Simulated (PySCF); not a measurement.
PySCF input file for formamidinium (CH₅N₂), SMILES [NH2+]=CN, charge +1, PBE/def2-TZVPD. Geometry: PBE0-D3(BJ)/def2-TZVP. One conformer was computed; it need not be the lowest.

```python
import numpy as np
from pyscf import gto, scf, dft, lo
from pyscf.data import radii
from pyscf.prop.polarizability import rks as pol

mol = gto.M(
    atom='''
    N     0.00000000    1.15820105   -0.17427084
    C     0.00000000    0.00000000    0.42431786
    N     0.00000000   -1.15820105   -0.17427084
    H     0.00000000    1.25849797   -1.17968567
    H     0.00000000    2.00621846    0.37165617
    H     0.00000000    0.00000000    1.50994366
    H     0.00000000   -1.25849797   -1.17968567
    H     0.00000000   -2.00621846    0.37165617
    ''',
    basis='def2-TZVPD',
    charge=1,
    spin=0,
    symmetry=True,
    max_memory=1600,
    verbose=4,
)
mf = dft.RKS(mol, xc='pbe').density_fit(auxbasis='def2-universal-jkfit')
mf.grids.level = 3
mf.conv_tol = 1e-10
mf.max_cycle = 100
mf.kernel()
mf.analyze()

# [left out here: the lines that compute and print the populations, bond orders and multipoles]
```

Log of the run:

```
[...]
MO #65 (B1 #11), energy= 0.616471461501485 occ= 0
MO #66 (A1 #28), energy= 0.619189642997092 occ= 0
MO #67 (B2 #21), energy= 0.652940411917012 occ= 0
MO #68 (A1 #29), energy= 0.666886160635336 occ= 0
MO #69 (B2 #22), energy= 0.709474889903976 occ= 0
MO #70 (A1 #30), energy= 0.722699245596068 occ= 0
MO #71 (A2 #8), energy= 0.768986134835689 occ= 0
MO #72 (B2 #23), energy= 0.785355773008266 occ= 0
MO #73 (A1 #31), energy= 0.876333735488405 occ= 0
MO #74 (B2 #24), energy= 0.93103088584958 occ= 0
MO #75 (B1 #12), energy= 1.05958386012891 occ= 0
MO #76 (A2 #9), energy= 1.06145623694309 occ= 0
MO #77 (A1 #32), energy= 1.06425858184693 occ= 0
MO #78 (B2 #25), energy= 1.12890518148214 occ= 0
MO #79 (B1 #13), energy= 1.13229930841284 occ= 0
MO #80 (B2 #26), energy= 1.187090678576 occ= 0
MO #81 (A2 #10), energy= 1.18908971431476 occ= 0
MO #82 (A1 #33), energy= 1.29245605096551 occ= 0
MO #83 (B1 #14), energy= 1.31400774446124 occ= 0
MO #84 (A1 #34), energy= 1.42409705361123 occ= 0
MO #85 (A1 #35), energy= 1.43714204019354 occ= 0
MO #86 (A1 #36), energy= 1.45936137455064 occ= 0
MO #87 (B2 #27), energy= 1.48757076964723 occ= 0
MO #88 (B1 #15), energy= 1.52904743970123 occ= 0
MO #89 (A1 #37), energy= 1.57385666717576 occ= 0
MO #90 (A2 #11), energy= 1.60165831613408 occ= 0
MO #91 (B1 #16), energy= 1.64062924957238 occ= 0
MO #92 (A1 #38), energy= 1.70937211067407 occ= 0
MO #93 (B2 #28), energy= 1.71501645593476 occ= 0
MO #94 (B2 #29), energy= 1.81096560424198 occ= 0
MO #95 (A2 #12), energy= 1.82730209594605 occ= 0
MO #96 (B2 #30), energy= 1.91583088044052 occ= 0
MO #97 (A1 #39), energy= 1.94276456360853 occ= 0
MO #98 (B1 #17), energy= 1.95078174697038 occ= 0
MO #99 (B2 #31), energy= 2.03480870589034 occ= 0
MO #100 (A1 #40), energy= 2.07544026030333 occ= 0
MO #101 (A2 #13), energy= 2.11136475040265 occ= 0
MO #102 (B1 #18), energy= 2.12172935444611 occ= 0
MO #103 (B2 #32), energy= 2.2237115790447 occ= 0
MO #104 (A1 #41), energy= 2.28925379207993 occ= 0
MO #105 (B2 #33), energy= 2.3501485112056 occ= 0
MO #106 (B2 #34), energy= 2.39076922152669 occ= 0
MO #107 (A1 #42), energy= 2.39360375246945 occ= 0
MO #108 (A1 #43), energy= 2.48237399372236 occ= 0
MO #109 (A1 #44), energy= 2.57968484620218 occ= 0
MO #110 (B2 #35), energy= 2.62027243006743 occ= 0
MO #111 (A1 #45), energy= 2.66263519288269 occ= 0
MO #112 (B2 #36), energy= 2.67405889476216 occ= 0
MO #113 (A2 #14), energy= 2.69078931434882 occ= 0
MO #114 (B1 #19), energy= 2.70893376448663 occ= 0
MO #115 (A1 #46), energy= 2.78740563115957 occ= 0
MO #116 (B2 #37), energy= 2.83838063799958 occ= 0
MO #117 (B1 #20), energy= 2.84562825832222 occ= 0
MO #118 (A2 #15), energy= 2.93160311662228 occ= 0
MO #119 (B1 #21), energy= 2.93596605456367 occ= 0
MO #120 (A1 #47), energy= 2.96418669597432 occ= 0
MO #121 (A1 #48), energy= 3.12625123448429 occ= 0
MO #122 (B2 #38), energy= 3.1699466635713 occ= 0
MO #123 (A1 #49), energy= 3.2915457738614 occ= 0
MO #124 (A1 #50), energy= 3.38041727060711 occ= 0
MO #125 (B2 #39), energy= 3.39786621186574 occ= 0
MO #126 (A1 #51), energy= 3.56877962219144 occ= 0
MO #127 (B2 #40), energy= 3.62946189001261 occ= 0
MO #128 (B2 #41), energy= 3.68197042346468 occ= 0
MO #129 (B1 #22), energy= 3.88825862945923 occ= 0
MO #130 (A2 #16), energy= 3.8933631069238 occ= 0
MO #131 (A2 #17), energy= 4.03338131363274 occ= 0
MO #132 (A1 #52), energy= 4.04588185843221 occ= 0
MO #133 (B1 #23), energy= 4.24483143481328 occ= 0
MO #134 (B1 #24), energy= 4.39834097114025 occ= 0
MO #135 (A2 #18), energy= 4.4019538024192 occ= 0
MO #136 (A1 #53), energy= 4.44654251825545 occ= 0
MO #137 (A2 #19), energy= 4.48167307818798 occ= 0
MO #138 (B1 #25), energy= 4.57582111504107 occ= 0
MO #139 (B2 #42), energy= 4.59630981401992 occ= 0
MO #140 (B2 #43), energy= 4.6516507691417 occ= 0
MO #141 (A1 #54), energy= 4.70229056834672 occ= 0
MO #142 (B1 #26), energy= 4.84971385086307 occ= 0
MO #143 (B2 #44), energy= 4.89890284519181 occ= 0
MO #144 (B2 #45), energy= 4.9208171413008 occ= 0
MO #145 (A2 #20), energy= 4.92823405315097 occ= 0
MO #146 (A1 #55), energy= 4.95811895337276 occ= 0
MO #147 (A1 #56), energy= 5.06933159867808 occ= 0
MO #148 (B2 #46), energy= 5.10291522360813 occ= 0
MO #149 (A1 #57), energy= 5.16989063584737 occ= 0
MO #150 (A1 #58), energy= 5.29311485491764 occ= 0
MO #151 (B2 #47), energy= 5.34701210998231 occ= 0
MO #152 (B2 #48), energy= 5.73576225979073 occ= 0
MO #153 (A1 #59), energy= 5.81536178310114 occ= 0
MO #154 (A1 #60), energy= 22.5671278564539 occ= 0
MO #155 (B2 #49), energy= 31.6371899174994 occ= 0
MO #156 (A1 #61), energy= 31.7859713132468 occ= 0
 ** Mulliken pop on meta-lowdin orthogonal AOs  **
 ** Mulliken pop  **
pop of  0 N 1s            1.99989
pop of  0 N 2s            1.20560
pop of  0 N 3s            0.00307
pop of  0 N 4s            0.00117
pop of  0 N 5s            0.00043
pop of  0 N 6s            0.00020
pop of  0 N 2px           1.56217
pop of  0 N 2py           1.21634
pop of  0 N 2pz           1.26732
pop of  0 N 3px           0.00379
pop of  0 N 3py           0.00359
pop of  0 N 3pz           0.00321
pop of  0 N 4px           0.00005
pop of  0 N 4py           0.00054
pop of  0 N 4pz           0.00083
pop of  0 N 3dxy          0.00032
pop of  0 N 3dyz          0.00150
pop of  0 N 3dz^2         0.00152
pop of  0 N 3dxz          0.00011
pop of  0 N 3dx2-y2       0.00298
pop of  0 N 4dxy          0.00023
pop of  0 N 4dyz          0.00050
pop of  0 N 4dz^2         0.00059
pop of  0 N 4dxz          0.00011
pop of  0 N 4dx2-y2       0.00051
pop of  0 N 5dxy          0.00072
pop of  0 N 5dyz          0.00058
pop of  0 N 5dz^2         0.00066
pop of  0 N 5dxz          0.00012
pop of  0 N 5dx2-y2       0.00036
pop of  0 N 4f-3          0.00052
pop of  0 N 4f-2          0.00003
pop of  0 N 4f-1          0.00009
pop of  0 N 4f+0          0.00090
pop of  0 N 4f+1          0.00014
pop of  0 N 4f+2          0.00080
pop of  0 N 4f+3          0.00033
pop of  1 C 1s            1.99985
pop of  1 C 2s            0.93993
pop of  1 C 3s            0.00461
pop of  1 C 4s            0.00155
pop of  1 C 5s            0.00059
pop of  1 C 6s            0.00020
pop of  1 C 2px           0.84770
pop of  1 C 2py           0.88495
pop of  1 C 2pz           1.09306
pop of  1 C 3px           0.00102
pop of  1 C 3py           0.00674
pop of  1 C 3pz           0.00611
pop of  1 C 4px           0.00000
pop of  1 C 4py           0.00258
pop of  1 C 4pz           0.00088
pop of  1 C 3dxy          0.00565
pop of  1 C 3dyz          0.00215
pop of  1 C 3dz^2         0.00126
pop of  1 C 3dxz          0.00067
pop of  1 C 3dx2-y2       0.00187
pop of  1 C 4dxy          0.00022
pop of  1 C 4dyz          0.00067
pop of  1 C 4dz^2         0.00115
pop of  1 C 4dxz          0.00003
pop of  1 C 4dx2-y2       0.00038
pop of  1 C 5dxy          0.00101
pop of  1 C 5dyz          0.00063
pop of  1 C 5dz^2         0.00061
pop of  1 C 5dxz          0.00001
pop of  1 C 5dx2-y2       0.00054
pop of  1 C 4f-3          0.00075
pop of  1 C 4f-2          0.00004
pop of  1 C 4f-1          0.00005
pop of  1 C 4f+0          0.00093
pop of  1 C 4f+1          0.00009
pop of  1 C 4f+2          0.00079
pop of  1 C 4f+3          0.00037
pop of  2 N 1s            1.99989
pop of  2 N 2s            1.20560
pop of  2 N 3s            0.00307
pop of  2 N 4s            0.00117
pop of  2 N 5s            0.00043
pop of  2 N 6s            0.00020
pop of  2 N 2px           1.56217
pop of  2 N 2py           1.21634
pop of  2 N 2pz           1.26732
pop of  2 N 3px           0.00379
pop of  2 N 3py           0.00359
pop of  2 N 3pz           0.00321
pop of  2 N 4px           0.00005
pop of  2 N 4py           0.00054
pop of  2 N 4pz           0.00083
pop of  2 N 3dxy          0.00032
pop of  2 N 3dyz          0.00150
pop of  2 N 3dz^2         0.00152
pop of  2 N 3dxz          0.00011
pop of  2 N 3dx2-y2       0.00298
pop of  2 N 4dxy          0.00023
pop of  2 N 4dyz          0.00050
pop of  2 N 4dz^2         0.00059
pop of  2 N 4dxz          0.00011
pop of  2 N 4dx2-y2       0.00051
pop of  2 N 5dxy          0.00072
pop of  2 N 5dyz          0.00058
pop of  2 N 5dz^2         0.00066
pop of  2 N 5dxz          0.00012
pop of  2 N 5dx2-y2       0.00036
pop of  2 N 4f-3          0.00052
pop of  2 N 4f-2          0.00003
pop of  2 N 4f-1          0.00009
pop of  2 N 4f+0          0.00090
pop of  2 N 4f+1          0.00014
pop of  2 N 4f+2          0.00080
pop of  2 N 4f+3          0.00033
pop of  3 H 1s            0.69562
pop of  3 H 2s            0.00586
pop of  3 H 3s            0.00503
pop of  3 H 2px           0.00130
pop of  3 H 2py           0.00055
pop of  3 H 2pz           0.00110
pop of  3 H 3px           0.00015
pop of  3 H 3py           0.00109
pop of  3 H 3pz           0.00056
pop of  4 H 1s            0.67842
pop of  4 H 2s            0.00613
pop of  4 H 3s            0.00522
pop of  4 H 2px           0.00160
pop of  4 H 2py           0.00125
pop of  4 H 2pz           0.00043
pop of  4 H 3px           0.00033
pop of  4 H 3py           0.00065
pop of  4 H 3pz           0.00104
pop of  5 H 1s            0.79892
pop of  5 H 2s            0.00670
pop of  5 H 3s            0.00410
pop of  5 H 2px           0.00000
pop of  5 H 2py           0.00087
pop of  5 H 2pz           0.00149
pop of  5 H 3px           0.00018
pop of  5 H 3py           0.00120
pop of  5 H 3pz           0.00054
pop of  6 H 1s            0.69562
pop of  6 H 2s            0.00586
pop of  6 H 3s            0.00503
pop of  6 H 2px           0.00130
pop of  6 H 2py           0.00055
pop of  6 H 2pz           0.00110
pop of  6 H 3px           0.00015
pop of  6 H 3py           0.00109
pop of  6 H 3pz           0.00056
pop of  7 H 1s            0.67842
pop of  7 H 2s            0.00613
pop of  7 H 3s            0.00522
pop of  7 H 2px           0.00160
pop of  7 H 2py           0.00125
pop of  7 H 2pz           0.00043
pop of  7 H 3px           0.00033
pop of  7 H 3py           0.00065
pop of  7 H 3pz           0.00104
 [note: PySCF takes these on meta-Lowdin orbitals]
 ** Mulliken atomic charges  **
charge of    0N =     -0.28185
charge of    1C =      0.19037
charge of    2N =     -0.28185
charge of    3H =      0.28874
charge of    4H =      0.30493
charge of    5H =      0.18600
charge of    6H =      0.28874
charge of    7H =      0.30493

WARN: System has nonzero charge 1; the dipole moment is origin-dependent.
Location of origin: [0. 0. 0.]

Dipole moment(X, Y, Z, Debye):  0.00000, -0.00000, -0.28286
Mulliken charges [-0.1356  0.1971 -0.1356  0.198   0.2108  0.2565  0.198   0.2108] spin [0. 0. 0. 0. 0. 0. 0. 0.]
lowdin charges [ 0.2144 -0.1872  0.2144  0.1482  0.1462  0.1698  0.1482  0.1462] spin [0. 0. 0. 0. 0. 0. 0. 0.]
meta_lowdin charges [-0.2819  0.1904 -0.2819  0.2887  0.3049  0.186   0.2887  0.3049] spin [0. 0. 0. 0. 0. 0. 0. 0.]
IAO charges [-0.3782  0.1911 -0.3782  0.3266  0.3445  0.223   0.3266  0.3445] spin [0. 0. 0. 0. 0. 0. 0. 0.]
bond order N1-C2: Mayer 1.404, Wiberg (Lowdin) 1.983
bond order N1-N3: Mayer 0.165, Wiberg (Lowdin) 0.460
bond order C2-N3: Mayer 1.404, Wiberg (Lowdin) 1.983
bond order N1-H4: Mayer 0.979, Wiberg (Lowdin) 0.914
bond order C2-H4: Mayer -0.011, Wiberg (Lowdin) 0.193
bond order N1-H5: Mayer 0.966, Wiberg (Lowdin) 0.917
bond order C2-H5: Mayer -0.009, Wiberg (Lowdin) 0.202
bond order N1-H6: Mayer 0.002, Wiberg (Lowdin) 0.179
bond order C2-H6: Mayer 0.869, Wiberg (Lowdin) 0.747
bond order N3-H6: Mayer 0.002, Wiberg (Lowdin) 0.179
bond order C2-H7: Mayer -0.011, Wiberg (Lowdin) 0.193
bond order N3-H7: Mayer 0.979, Wiberg (Lowdin) 0.914
bond order C2-H8: Mayer -0.009, Wiberg (Lowdin) 0.202
bond order N3-H8: Mayer 0.966, Wiberg (Lowdin) 0.917
dipole / D [ 0.     -0.     -0.2829] traceless quadrupole (Buckingham) / D A [[-11.6048   0.       0.    ]
 [  0.      10.2284  -0.    ]
 [  0.      -0.       1.3764]]
ESP charges [-0.6958  0.491  -0.6958  0.4492  0.4243  0.1536  0.4492  0.4243]
Isotropic polarizability 26.9853977326
Polarizability anisotropy 16.6900504149
```

Self-consistency was reached.

Cost: around 16 core-seconds (rough).
